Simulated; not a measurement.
Final energies of C2H6Si (C[Si]C) in kcal/mol relative to the state "singlet", each level at its own relaxed geometry (unnamed code in def2-TZVP; open shells unrestricted; singlets unrestricted at PBE, unrestricted at r2SCAN, unrestricted at B3LYP (VWN5), unrestricted at PBE0). These are local relaxations, not a global search.

The multiplicity alone is fixed; the levels may sit in different spatial states of the open shells.

The structure taken as zero, at PBE0/def2-TZVP:

```xyz
9

C      1.4236     0.1501     0.0233
Si     0.1546    -1.0146    -0.7708
C     -1.4143    -0.2116    -0.0699
H      2.4422    -0.2417     0.0127
H      1.1614     0.4714     1.0365
H      1.4196     1.0569    -0.6020
H     -1.3678     0.8806    -0.0107
H     -1.4920    -0.5767     0.9664
H     -2.3273    -0.5143    -0.5855
```
Charge 0, spin multiplicity 1.

```csv
state,ends at PBE0 as,PBE,r2SCAN,B3LYP (VWN5),PBE0
singlet,bonds of the start (C2),0.0,0.0,0.0,0.0
triplet,bonds of the start (C2v),22.3,17.7,25.8,21.0
```
